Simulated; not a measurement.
# A geometry optimisation of CH3AlGeSi with PBE0-D3(BJ)/def2-SVP

The starting geometry of this gas-phase singlet was optimised with GFN2-xTB.

```xyz
7

C    -1.4250    1.2101    0.5529
Al    0.3813   -1.5067   -0.2097
Ge   -0.4208    0.1130    1.7038
Si   -0.7728    0.5228   -0.9937
H    -0.3910   -2.4518   -1.2228
H     1.5544   -2.3686    0.4239
H    -2.0858    2.0483    0.7067
```

Question: Predict what it relaxes into with PBE0-D3(BJ)/def2-SVP.

Answer: A new bond forms, giving a structure given below by its coordinates. Contacts that close: Ge3–Si4 (2.75 → 2.57 Å).

The energy falls by 0.66 eV over 10 steps:

```tsv
step	E − E(last) (eV)
1	0.655
2	0.347
3	0.182
4	0.072
5	0.005
6	0.003
7	0.000
8	0.000
9	0.000
10	0.000
```

Final geometry (Å):

| atom | x (Å) | y (Å) | z (Å) |
| --- | --- | --- | --- |
| C | -1.3439 | 1.3162 | 0.5353 |
| Al | 0.2812 | -1.6928 | -0.2099 |
| Ge | -1.0688 | -0.2654 | 1.4916 |
| Si | -0.4621 | 0.6418 | -0.8359 |
| H | -0.5463 | -2.8571 | -0.9125 |
| H | 1.8349 | -1.8247 | 0.1104 |
| H | -1.8546 | 2.2490 | 0.7822 |

Frequencies at the end are all real (lowest 167 cm⁻¹). Run with an electronic-structure code, 78 s on 1 thread of Intel(R) Xeon(R) Processor @ 2.50GHz (Skylake/Cascade Lake) (shared host).
